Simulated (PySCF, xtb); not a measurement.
Ga(H)2(OH)(OH2) (GaH5O2), SMILES O.[OH][GaH2] (of its parts, which are bonded in the computed structure), neutral, multiplicity 1.

Harmonic wavenumbers (cm⁻¹) from GFN2-xTB run with xtb at its own minimum, in rising order: 60, 175, 200, 247, 318, 334, 352, 429, 445, 540, 554, 731, 1400, 1731, 1769, 3461, 3545, 3723.

Question: What does B3LYP-D3(BJ)/def2-SVP (PySCF) give at its own minimum? (An estimate is asked for; the answer gives what the named calculation found.)

Answer: 219, 266, 316, 409, 434, 484, 613, 626, 686, 743, 788, 914, 1603, 1964, 1965, 3371, 3825, 3858. Paired by order, the mean absolute difference is 181 cm⁻¹ and the zero-point energies are 28.6 and 33.0 kcal/mol.
